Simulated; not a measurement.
Reaction (cleavage of the Si–Si bond): `[SiH3][SiH]1CBC1` + `[NH2][InH][OH]` → `[OH][InH][NH][SiH3]` + `B1C[SiH2]C1`

Computed with an electronic-structure code on PBE0-D4/def2-TZVP structures; ΔE is electronic, products minus reactants. CCSD(T)/CBS is the MP2 limit (def2-TZVPP, def2-QZVPP) plus CCSD(T) − MP2 in def2-TZVPP, frozen cores. Functionals use def2-TZVPP. def2 core potentials past Kr. For In outer-core shells are correlated without core-valence functions, which leaves a few kJ/mol of doubt a bond. One conformer a species, not always the lowest.

Task: Is it downhill or uphill in electronic energy at CCSD(T)/CBS, and by how much? (Estimate.)

Result: Computed: Downhill: ΔE = -0.59 eV.

Task: What do these levels give: PBE, HF/def2-TZVPP, CCSD(T)/def2-TZVPP, MP2/def2-QZVPP, SCS-MP2/def2-QZVPP, HF/CBS(def2)? (Estimate.)

Result: The calculation gave: PBE -0.37, HF/def2-TZVPP -0.80, CCSD(T)/def2-TZVPP -0.60, MP2/def2-QZVPP -0.66, SCS-MP2/def2-QZVPP -0.69, HF/CBS(def2) -0.82 eV.

Largest T1 diagnostic among the species: 0.016.

From PBE to PBE0 (25 % exact exchange), in def2-TZVPP and without D4, ΔE moves by −0.08 eV. In def2-TZVPP, CCSD(T) changes the Hartree–Fock value by +0.21 eV (the triples alone add +0.03 eV) and MP2 changes it by +0.15 eV.

Wall times of runs on species here (7 to 14 atoms): PBE0-D4/def2-TZVPP single point (4 runs), 1.7 to 6 s each on 2 to 4 threads; CCSD(T)/def2-TZVPP single point (4 runs), 2.1 s to 17 min each on 2 to 4 threads, plus one NVIDIA H100 GPU for one of the runs. They ran on various AMD EPYC, Arm Neoverse and Intel Xeon processors. The hosts and some GPUs were shared with other jobs. The program was a development build.
